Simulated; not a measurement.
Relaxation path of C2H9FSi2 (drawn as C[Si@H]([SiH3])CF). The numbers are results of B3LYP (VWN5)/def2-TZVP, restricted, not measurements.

```xyz
14

F     -0.4312     1.8706     1.3123
Si     1.9447    -0.4032    -0.1230
C     -1.2475    -1.2588     0.4356
Si    -0.2193    -0.0422    -0.5375
C     -0.6683     1.6999    -0.0381
H      2.7542     0.5553    -0.8897
H      2.1987    -0.2244     1.3140
H      2.2944    -1.7755    -0.5185
H     -1.0484    -1.1280     1.5191
H     -0.9814    -2.2922     0.1327
H     -2.3230    -1.0787     0.2323
H     -0.4784    -0.2212    -1.9734
H     -0.0522     2.4194    -0.6155
H     -1.7422     1.8791    -0.2503
```
Charge 0, spin multiplicity 1.

Energy above the end point at the optimiser's evaluations (trial steps that it rejected included):

```csv
evaluation,kcal/mol
1,4.65
2,0.44
3,0.07
4,0.03
5,0.02
6,0.01
7,0.00
8,0.00
9,0.00
10,0.00
11,0.00
12,0.00
```

Distances along the way (Å):

```csv
evaluation,Si2–Si4,Si4–C5,F1–C5
1,2.23,1.87,1.38
3,2.36,1.91,1.40
5,2.36,1.91,1.41
7,2.36,1.91,1.41
9,2.36,1.91,1.41
12,2.36,1.91,1.41
```

Outcome: the intended bonds are there; minimum (C1). Another start of this set ends 57.8 kcal/mol lower at this level (C[SiH2]C[SiH2]F; C1).
